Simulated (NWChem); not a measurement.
System meant: CH$_{6}$AlAsO; SMILES C[O][AlH][AsH2]

Input file for NWChem:

```
start job
memory heap 200 mb stack 900 mb global 1100 mb
geometry units angstroms noautoz
  Al    -0.714411    -0.690380     0.007064
  As    -0.150513     1.682585    -0.126671
  H      0.922838     1.528109     0.958470
  H     -1.238932     2.023088     0.903043
  H     -2.199898    -1.264164    -0.010937
  O      0.589164    -1.795917     0.011473
  C      0.636885    -3.206340     0.007919
  H      1.180550    -3.557624    -0.878576
  H      1.172460    -3.563435     0.896980
  H     -0.362848    -3.665405     0.001770
end
basis spherical
  Al library def2-svp
  As library def2-svp
  H library def2-svp
  O library def2-svp
  C library def2-svp
end
dft
  xc pbe0
  iterations 4
  mulliken
end
task dft energy
```

End of the output:

```
    Atom       Charge   Shell Charges
 -----------   ------   -------------------------------------------------------
    1 Al  13    12.61   2.00  1.94  0.61  0.30  5.81  0.92  0.67  0.35
    2 As  33    33.04   2.00  2.00  1.95  1.00  0.56  5.99  5.81  1.66  1.96  7.82  2.03  0.27
    3 H    1     1.02   0.59  0.38  0.04
    4 H    1     1.02   0.59  0.39  0.04
    5 H    1     1.15   0.63  0.51  0.01
    6 O    8     8.28   1.97  0.90  0.60  2.74  2.06  0.01
    7 C    6     5.94   1.96  0.57  0.31  1.82  1.14  0.13
    8 H    1     0.98   0.65  0.26  0.06
    9 H    1     0.98   0.65  0.26  0.06
   10 H    1     0.99   0.65  0.27  0.07

 center of mass
 --------------
 x =   0.02239634 y =   0.31353735 z =  -0.03055661

 moments of inertia (a.u.)
 ------------------
        1606.149139767537          -0.000000000000           0.000000000003
          -0.000000000000         116.427616122857           0.000000000000
           0.000000000003           0.000000000000        1695.278130216020

     Multipole analysis of the density
     ---------------------------------

     L   x y z        total         alpha         beta         nuclear
     -   - - -        -----         -----         ----         -------
     0   0 0 0     -0.000000    -33.000000    -33.000000     66.000000

     1   1 0 0     -0.222852     -0.111426     -0.111426      0.000000
     1   0 1 0     -0.483022     -0.241511     -0.241511     -0.000000
     1   0 0 1      0.154200      0.077100      0.077100      0.000000

     2   2 0 0    -35.334523    -50.880752    -50.880752     66.426981
     2   1 1 0     -0.467505      3.207088      3.207088     -6.881682
     2   1 0 1      0.043018     -0.422659     -0.422659      0.888337
     2   0 2 0    -32.070065   -439.568026   -439.568026    847.065987
     2   0 1 1      0.890240     -3.338900     -3.338900      7.568040
     2   0 0 2    -31.653608    -22.479981    -22.479981     13.306354

 ------------------------------------------------------------------------
 dft energy failed                                                                                  0
 ------------------------------------------------------------------------
 ------------------------------------------------------------------------
  current input line :
    27: task dft energy
 ------------------------------------------------------------------------
 ------------------------------------------------------------------------
 This type of error is most commonly associated with calculations not reaching convergence criteria
 ------------------------------------------------------------------------
 For more information see the NWChem manual at https://nwchemgit.github.io

0:dft energy failed:Received an Error in Communication
```

Problem. Can this run be used? If not, why, and what is the fix?

Solution. The run did not converge; its last values are not results. Cause: the SCF was allowed too few iterations. This input runs:
```
start job
memory heap 200 mb stack 900 mb global 1100 mb
geometry units angstroms noautoz
  Al    -0.714411    -0.690380     0.007064
  As    -0.150513     1.682585    -0.126671
  H      0.922838     1.528109     0.958470
  H     -1.238932     2.023088     0.903043
  H     -2.199898    -1.264164    -0.010937
  O      0.589164    -1.795917     0.011473
  C      0.636885    -3.206340     0.007919
  H      1.180550    -3.557624    -0.878576
  H      1.172460    -3.563435     0.896980
  H     -0.362848    -3.665405     0.001770
end
basis spherical
  Al library def2-svp
  As library def2-svp
  H library def2-svp
  O library def2-svp
  C library def2-svp
end
dft
  xc pbe0
  iterations 150
  mulliken
end
task dft energy
```
It converges to -2594.32656 Ha (PBE0/def2-SVP).
